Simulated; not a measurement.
Task: All-electron atom: Cf89+ in [He] 2s2 2p5. Calculated with a radial shooting solver on a logarithmic mesh with Libxc functionals: Dirac Kohn-Sham, exchange-only PBE, spin-unpolarised, spherical densities, finite nucleus; open shells fill j = l - 1/2 first; Fermi nuclear charge, rms radius 5.84 fm (estimated from 0.836 A^(1/3) + 0.57 fm). Some entries of the table are withheld. Estimate them.

| orbital | occ. | eigenvalue (Ry) | <1/r> (bohr^-1) |
|---|---|---|---|
| 1s1/2 | 2 | -10691.61 | 137.9 |
| 2s1/2 | 2 | -2604.979 | 36.05 |
| 2p1/2 | 2 | (1) | (2) |
| 2p3/2 | 3 | (3) | (4) |
| 3s1/2 | 0 | -1077.435 | 14.27 |
| 3p1/2 | 0 | -1062.007 | (5) |
| 3p3/2 | 0 | -947.2551 | (6) |

Result: 
(1) 2p1/2 eigenvalue (Ry): -2559.029
(2) 2p1/2 <1/r> (bohr^-1): 36.01
(3) 2p3/2 eigenvalue (Ry): -2155.618
(4) 2p3/2 <1/r> (bohr^-1): 25.03
(5) 3p1/2 <1/r> (bohr^-1): 14.21
(6) 3p3/2 <1/r> (bohr^-1): 11.10

Timing: the calculation behind this took 0.04 s (wall time) on one thread (processor not recorded).
